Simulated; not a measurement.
A set of 12 reactions (substitution), with CCSD(T)/CBS values in kJ/mol:

```csv
reaction,ΔE
`CSSS` + `OCCCF` → `COCCCF` + `SSS`,45.7
`CC(C)CO` + `[NH2][Ge][OH]` → `C[O][Ge][NH2]` + `CCCO`,57.4
`C#CC(=N)S` + `CNCN` → `C#CN(C)CN` + `N=CS`,18.8
`FC#C[CH2][GeH3]` + H₂Te → `FC#C[TeH]` + `[CH3][GeH3]`,-3.1
`C=CCOB(O)O` + `B[SeH]` → `B[Se]C=C` + `COB(O)O`,6.3
`CCBS` + `[SiH3]S` → `CCS[SiH3]` + `BS`,45.6
`C=[CH][In]([Cl])[Cl]` + `[GeH3][SeH]` → `C=C[Se][GeH3]` + `[Cl][InH][Cl]`,32.9
`O=C[SiH2]F` + `COCO` → `COCOC=O` + `F[SiH3]`,-51.1
`CSSS` + `CO[SiH](F)[SeH]` → `CO[SiH](F)[Se]C` + `SSS`,13.7
`C/N=C\C=N\C` + `N[SiH3]` → `C/N=C/N[SiH3]` + `C=NC`,-16.2
`COCC=O` + `OC(F)[SiH3]` → `O=COC(F)[SiH3]` + `COC`,-36.2
`CC1=CC1C` + `[OH][Mg][SH]` → `C[S][Mg][OH]` + `CC1=CC1`,41.0
```

Calculated with an electronic-structure code (gas phase, PBE0-D4/def2-TZVP geometries, no zero-point term in ΔE). CBS: MP2 limit from def2 TZ/QZ plus the TZ coupled-cluster correction, frozen cores. This one scheme is used for every species. Double bonds are as drawn, so ΔE can hold a change between cis and trans. Functionals use def2-TZVPP. B3LYP here is the variant with VWN-RPA as its local correlation; programs differ in this. def2 core potentials past Kr. For Ge, In, Mg, Se, Te outer-core shells are correlated without core-valence functions, which leaves a few kJ/mol of doubt a bond. Scalar relativity is left out up to krypton. Each species was taken in one conformer, which may not be the lowest.

**Question.** Give the mean, mean absolute and largest difference (level minus CCSD(T)/CBS, kJ/mol) for: PBE-D4, r2SCAN-D4, ωB97X-V, ωB97M-V, B2PLYP, PBE, B3LYP, HF/def2-TZVPP, CCSD/def2-TZVPP, HF/def2-QZVPP, MP2/def2-QZVPP, SCS-MP2/def2-QZVPP, MP2/CBS(def2), CCSD/CBS(def2). (Best estimate.)

**Answer.** The calculation gave: 
| level | mean | mean absolute | largest |
| --- | --- | --- | --- |
| PBE-D4 | -3.6 | 4.8 | -10.5 |
| r2SCAN-D4 | -3.4 | 5.1 | -13.9 |
| ωB97X-V | -3.1 | 4.8 | -10.2 |
| ωB97M-V | -1.7 | 3.5 | -8.0 |
| B2PLYP | -3.0 | 3.5 | -8.1 |
| PBE | -3.4 | 4.9 | -9.5 |
| B3LYP | -3.5 | 4.7 | -14.1 |
| HF/def2-TZVPP | -3.5 | 7.2 | -15.5 |
| CCSD/def2-TZVPP | -0.8 | 2.8 | -6.5 |
| HF/def2-QZVPP | -3.6 | 7.1 | -16.2 |
| MP2/def2-QZVPP | -0.8 | 2.7 | -6.1 |
| SCS-MP2/def2-QZVPP | -1.6 | 1.8 | -3.8 |
| MP2/CBS(def2) | -0.2 | 2.7 | 7.4 |
| CCSD/CBS(def2) | 0.5 | 1.4 | 2.7 |

The largest T1 diagnostic in the set is 0.015, for `O=COC(F)[SiH3]` (customary mark 0.02).

CCSD(T)/CBS is a level of theory with its own doubt, and the functionals carry their triple-zeta basis error, so these figures describe this set and don't rank the functionals.

Wall-clock times of runs on species here (3 to 15 atoms): PBE-D4/def2-TZVPP single point (46 runs), 0.3 to 6 s each on 2 to 8 threads, plus one NVIDIA H100 GPU for 2 of the runs; B97M-V/def2-TZVPP single point (35 runs), 0.9 to 17 s each on 2 to 8 threads; CCSD(T)/def2-QZVPP single point (9 runs), 3 s to 3.2 min each on 2 to 4 threads, plus one NVIDIA H100 GPU for 4 of the runs; PBE0-D4/def2-TZVP vibrational analysis (34 runs), 1.5 s to 6.6 min each on 2 to 8 threads. They ran on various AMD EPYC, Arm Neoverse and Intel Xeon processors (where recorded). Some hosts and some GPUs were shared, so the times are rough. The program was a development build.
